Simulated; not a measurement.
Ideal-gas functions of GeH₆OSn, SMILES `[OH][GeH2][SnH3]` at 800 K and 1 bar, from a frequency run at PBE0-D4/def2-TZVP.

Molar mass 213.37 g/mol, point group C1 (symmetry number 1), electronic degeneracy 1, moments of inertia 49.916, 418.025, 452.631 u Å². Harmonic wavenumbers (cm⁻¹, unscaled): 57, 117, 185, 221, 307, 380, 466, 647, 664, 698, 728, 729, 768, 860, 945, 1931, 1937, 1947, 2106, 2162, 3897.

Use S(trans) = R[1.5 ln M + 2.5 ln T − 1.1517]; rotational temperatures θ = 24.2544 K / I; S(rot) = R[ln(√π/σ · √(T³/θAθBθC)) + 1.5]; for each mode x = 1.438777 ν̃/T, S = R[x/(eˣ − 1) − ln(1 − e⁻ˣ)] and H = RT x/(eˣ − 1); 1 cm⁻¹ = 0.0119627 kJ/mol; R = 8.31446 J/(mol·K).

Problem. By hand: the entropy, in J/(mol·K).

Solution. Translation 196.3. Rotation: θ = 0.4859, 0.058, 0.0536 K, giving 127.6. Vibration, mode by mode: 27.26, 21.29, 17.50, 16.04, 13.36, 11.64, 10.02, 7.51, 7.32, 6.95, 6.64, 6.63, 6.26, 5.47, 4.84, 1.19, 1.18, 1.16, 0.92, 0.85, 0.06, in all 174.1. Electronic 0.0. Sum 498.0 J/(mol·K).

Problem. By hand: H − E and G − E in kJ/mol, counted from the electronic energy.

Solution. Zero-point energy ½ × 21752 × 0.0119627 = 130.1; thermal vibration 65.7; translation, rotation and pV give 4 RT = 26.6. H − E = 222.4 kJ/mol, and G − E = 222.4 − 800 × 498.0/1000 = -176.0 kJ/mol.

Vibration gives 35 % of the entropy, 48.5 J/(mol·K) of it from the modes under 150 cm⁻¹: soft modes count most, and the harmonic formula is weakest for them. The sum counts one conformer and one mirror image; others add a mixing term.

Wall-clock times of runs on this molecule (9 atoms): PBE0-D4/def2-TZVP relaxation, 41 s; PBE0-D4/def2-TZVP vibrational analysis, 1.7 min. They ran on 4 threads of Arm Neoverse V1. The hosts were shared with other jobs. The program was a development build.
